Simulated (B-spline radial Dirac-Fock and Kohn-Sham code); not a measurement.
**Form factor and incoherent scattering function of Bk¹⁴⁺**

System: berkelium as Bk¹⁴⁺ in the configuration [Xe] 4f14 5d10 5f2 6s2 6p1.

These are calculated numbers from a B-spline atomic structure program; the model is Dirac-Fock orbitals of the configuration average with a finite nucleus. f₀ is the Fourier transform of the spherical electron density, S the Waller-Hartree incoherent function, and s = sin θ/λ. The electron scattering factor follows from the Mott-Bethe formula f_e = 0.023934 Å⁻¹·(Z − f₀)/s².

```
s (Å⁻¹)      f₀       S  f_e (Å)
      0  83.000   0.000        –
   0.05  82.612   0.374  137.742
    0.1  81.476   1.435   37.154
   0.15  79.669   3.022   18.435
    0.2  77.306   4.930   11.784
   0.25  74.526   6.969    8.606
    0.3  71.472   9.006    6.789
   0.35  68.279  10.973    5.611
    0.4  65.062  12.857    4.778
   0.45  61.908  14.670    4.148
    0.5  58.881  16.432    3.649
    0.6  53.342  19.846    2.903
    0.7  48.549  23.112    2.367
    0.8  44.447  26.206    1.965
    0.9  40.921  29.126    1.657
      1  37.857  31.874    1.416
    1.1  35.150  34.429    1.223
    1.2  32.719  36.768    1.068
    1.4  28.466  40.787    0.837
    1.6  24.842  44.114    0.675
    1.8  21.789  47.019    0.556
      2  19.304  49.661    0.465
    2.5  15.254  55.496    0.313
      3  13.033  60.325    0.223
    3.5  11.343  64.067    0.167
      4   9.747  66.878    0.131
      5   7.106  70.807    0.086
      6   5.574  73.521    0.061
```

f₀ starts at the number of electrons, 83, and has fallen to half at s ≈ 0.88 Å⁻¹. The sum of ⟨r²⟩ over the electrons is 21.16 bohr². For an ion f_e diverges as s goes to zero, because of the net charge.
